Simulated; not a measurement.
Reactions of CH6BNO, SMILES `NCBO`.

Gas-phase electronic energies from the program, PBE0-D4/def2-TZVP geometries. CCSD(T)/CBS adds triple-zeta CCSD(T) − MP2 to the extrapolated MP2 energy (def2 sets, frozen cores). Small cases extrapolate CCSD(T) itself. Open shells (•) are unrestricted, without spin–orbit coupling. Spin–orbit coupling would lower the free atoms: a little for B, C, O. Each species was taken in one conformer, which may not be the lowest.

Task: Order these by ΔE at CCSD(T)/CBS, lowest first. (An estimate is asked.)
A. `NCBO` + NH₃ → `NBCN` + H₂O
B. `NCBO` + `FCCCCl` → `NCBCl` + `OCCCF`
C. `NCBO` + HCl → `NCBCl` + H₂O
D. `NCBO` + CH₃OH → `COBO` + CH₃NH₂
E. `NCBO` → B• + C• + 6 H• + N• + O•
F. `NCBO` + `[AlH2][SH]` → `NC[S][AlH2]` + `BO`
G. `NCBO` → `[CH2]` (triplet) + `NBO`

Result: D (-124.5 kJ/mol), A (+23.5 kJ/mol), C (+52.3 kJ/mol), F (+70.4 kJ/mol), B (+85.8 kJ/mol), G (+291.3 kJ/mol), E (+3791.0 kJ/mol).

Largest T1 diagnostic: 0.014, for B•.

Extrapolated directly: `NCBO` → `[CH2]` (triplet) + `NBO`; `NCBO` → B• + C• + 6 H• + N• + O•.

Wall times of runs on species here: PBE0-D4/def2-TZVP vibrational analysis (13 runs), 0.8 s to 3.1 min each. They ran on 2 threads of various AMD EPYC, Arm Neoverse and Intel Xeon processors (where recorded). Some shared hosts; development build.
